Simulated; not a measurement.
Values are calculated unless marked as measured or tabulated.
Task: Np I, configuration [Rn] 5f(up 2, down 2) 6d(up 0.5, down 0.5) 7s2 (fractional occupations, a model configuration). Code: a radial shooting solver on a logarithmic mesh with Libxc functionals. Model: non-relativistic Kohn-Sham, PBE, spin-polarised, spherical densities, point nucleus; relativity is left out, which matters for an element this heavy. Some entries of the table are withheld. Estimate them.

orbital  occ.  eigenvalue (eV)  <r> (bohr)  r(max) (bohr)
1s          2        -102738.0     0.01626        0.01080
2s          2        -17855.50     0.06802        0.05840
2p          6        -17281.23     0.05735        0.04519
3s          2        -4514.133      0.1692         0.1577
3p          6        -4232.708      0.1604         0.1477
3d         10        -3707.009      0.1389         0.1151
4s          2        -1144.287      0.3605         0.3436
4p          6        -1013.964      0.3597         0.3402
4d         10        -770.9147      0.3556         0.3275
4f         14        -433.9560      0.3417         0.2775
5s          2        -250.0761      0.7427         0.7054
5p          6        -199.3746      0.7738         0.7266
5d         10        -110.6955      0.8589         0.7797
6s          2         -36.9198       1.659            (1)
6p          6         -22.8347       1.866          1.658
5f          4         -11.1401       1.250         0.9604
6d          1          -3.7538       2.928          2.226
7s          2              (2)       4.644          4.022

Result: 
(1) 6s r(max) (bohr): 1.513
(2) 7s eigenvalue (eV): -3.4669

Time and hardware: the run behind this needed 0.27 s of wall time on one thread (processor not recorded).
